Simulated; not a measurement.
`C=CB(C)N` and `CB(N)[TeH]` differ in one atom or group.

PBE0-D4/def2-TZVP geometries, multiplicity 1. Each molecule was computed in one conformer, which needn't be the lowest.

Elements past krypton have def2 core potentials.  Spin–orbit coupling is left out; it splits and shifts lone-pair levels of the heavy atoms by tenths of an eV.

| property | `C=CB(C)N` |
| --- | --- |
| LUMO energy (B3LYP/def2-TZVPP) / eV | -0.74 |
| HOMO–LUMO gap (B3LYP/def2-TZVPP) / eV | 6.46 |
| LUMO energy (PBE/def2-TZVPP) / eV | -1.49 |
| LUMO energy (PBE0/def2-TZVPP) / eV | -0.52 |
| HOMO–LUMO gap (PBE/def2-TZVPP) / eV | 4.79 |
| size of the dipole moment (PBE/def2-TZVPP) / D | 1.39 |

Question: What does the change do to each property? (Best estimate.)

Answer: The calculation gave: 
```csv
property,`CB(N)[TeH]`,shift
LUMO energy (B3LYP/def2-TZVPP) / eV,-0.37,0.37
HOMO–LUMO gap (B3LYP/def2-TZVPP) / eV,5.55,-0.91
LUMO energy (PBE/def2-TZVPP) / eV,-0.94,0.55
LUMO energy (PBE0/def2-TZVPP) / eV,-0.12,0.40
HOMO–LUMO gap (PBE/def2-TZVPP) / eV,4.18,-0.61
size of the dipole moment (PBE/def2-TZVPP) / D,2.45,1.06
```

With PBE0 the HOMO rises by 1.29 eV and the LUMO rises by 0.40 eV, so the gap narrows by about 0.89 eV. PBE moves the HOMO by 1.15 eV and ωB97M-V by 1.47 eV. Dipoles are sizes alone; their direction can turn.

Positive LUMOs are unbound, so they and the gaps depend on the basis.

B3LYP here is the variant with VWN-RPA as its local correlation; programs differ in this.

Wall times of runs on species here (10 to 13 atoms): PBE0-D4/def2-TZVPP single point (2 runs), 1.6 to 2.7 s each; B97M-V/def2-TZVPP single point, 8.5 s; wB97M-V/def2-TZVPP single point (2 runs), 5.5 to 12 s each; PBE0-D4/def2-TZVP relaxation (2 runs), 17 to 24 s each; PBE0-D4/def2-TZVP vibrational analysis, 2.8 min. They ran on 4 threads of Arm Neoverse V1 or Intel Xeon Platinum 8581C. The hosts were shared, and the program was a development build.
